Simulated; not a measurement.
Consider the ligand exchange at the Sb–N bond: `C=[N][SbH][OH]` + HBr → `[OH][SbH][Br]` + `C=N`.

Gas-phase electronic energies from the program, PBE0-D4/def2-TZVP geometries. CBS: MP2 limit from def2 TZ/QZ plus the TZ coupled-cluster correction, frozen cores. This one scheme is used for every species. DFT in def2-TZVPP. B3LYP here is the variant with VWN-RPA as its local correlation; programs differ in this. HSE06 is defined as in plane-wave codes. def2 core potentials past Kr. For Br, Sb outer-core shells are correlated without core-valence functions, which leaves a few kJ/mol of doubt a bond. Scalar relativity is left out up to krypton. Each species was taken in one conformer, which may not be the lowest.

```csv
level,ΔE (kJ/mol),difference from CCSD(T)/CBS
revPBE-D4,-87.8,3.5
B97M-V,-90.8,0.5
PBE0-D4,-95.2,-3.9
HSE06-D4,-95.7,-4.4
revPBE,-97.1,-5.8
r2SCAN,-93.4,-2.1
B3LYP,-97.0,-5.7
r2SCANh,-94.9,-3.6
MP2/def2-TZVPP,-81.3,10.0
HF/CBS(def2),-108.0,-16.7
CCSD(T)/CBS,-91.3,0
```

Largest T1 diagnostic among the species: 0.015.

Leaving LDA and LC-ωPBE aside and taking each functional with its dispersion term where it has one, the values, not all of them listed here, spread over 10.8 kJ/mol, from BHLYP-D4 to revPBE-D4. LDA lies +10.6 kJ/mol from PBE without D4. From BLYP to BHLYP (50 % exact exchange), in def2-TZVPP and without D4, ΔE moves by −5.2 kJ/mol.

CCSD(T)/CBS has its own doubt, a few kJ/mol and more with outer-core shells, so smaller differences from it don't rank the levels.

Wall times of runs on species here (2 to 8 atoms): revPBE-D4/def2-TZVPP single point (4 runs), 0.59 to 1.9 s each; BHLYP-D4/def2-TZVPP single point (4 runs), 0.4 to 3 s each; B97M-V/def2-TZVPP single point (4 runs), 1.4 to 11 s each; PBE0-D4/def2-TZVP vibrational analysis (4 runs), 3.5 s to 1.9 min each. They ran on 2 threads of AMD EPYC 7R13 or Arm Neoverse V2 (where recorded). Some hosts were shared, and the program was a development build.
